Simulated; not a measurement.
Consider the ligand exchange at the Si–C bond: `C[SiH](F)CO` + `N[SiH](Cl)Cl` → `C[SiH](F)N[SiH](Cl)Cl` + CH₃OH.

Calculated with an electronic-structure code (gas phase, PBE0-D4/def2-TZVP geometries, no zero-point term in ΔE). CBS: MP2 limit from def2 TZ/QZ plus the TZ coupled-cluster correction, frozen cores. This one scheme is used for every species. DFT in def2-TZVPP. Each species was taken in one conformer, which may not be the lowest.

Question: Is it downhill or uphill in electronic energy at CCSD(T)/CBS, and by how much? (Estimate.)

Answer: Computed: Downhill: ΔE = -0.97 eV.

Question: What do these levels give: PBE0-D4, B2PLYP, SCS-MP2/def2-TZVPP, CCSD/def2-TZVPP, SCS-MP2/def2-QZVPP, CCSD/CBS(def2)? (An estimate is asked.)

Answer: Computed: PBE0-D4 -0.91, B2PLYP -0.93, SCS-MP2/def2-TZVPP -1.00, CCSD/def2-TZVPP -0.98, SCS-MP2/def2-QZVPP -1.00, CCSD/CBS(def2) -0.97 eV.

Largest T1 diagnostic among the species: 0.011.

The D4 term adds −0.09 eV with B3LYP and −0.06 eV with PBE0; it sums over pairs of atoms, weighted by their polarisabilities, and B3LYP, whose exchange is more repulsive, gets the larger term. From PBE to PBE0 (25 % exact exchange), in def2-TZVPP and without D4, ΔE moves by −0.06 eV.

B3LYP here is the variant with VWN-RPA as its local correlation; programs differ in this.

Wall-clock times of runs on species here (6 to 13 atoms): PBE0-D4/def2-TZVPP single point (4 runs), 1.2 to 8 s each on 2 to 4 threads, plus one NVIDIA H100 GPU for one of the runs; CCSD(T)/def2-QZVPP single point, 87 s on 2 threads. They ran on AMD EPYC 7R13 or Arm Neoverse V1 (where recorded). Some hosts and some GPUs were shared, so the times are rough. The program was a development build.
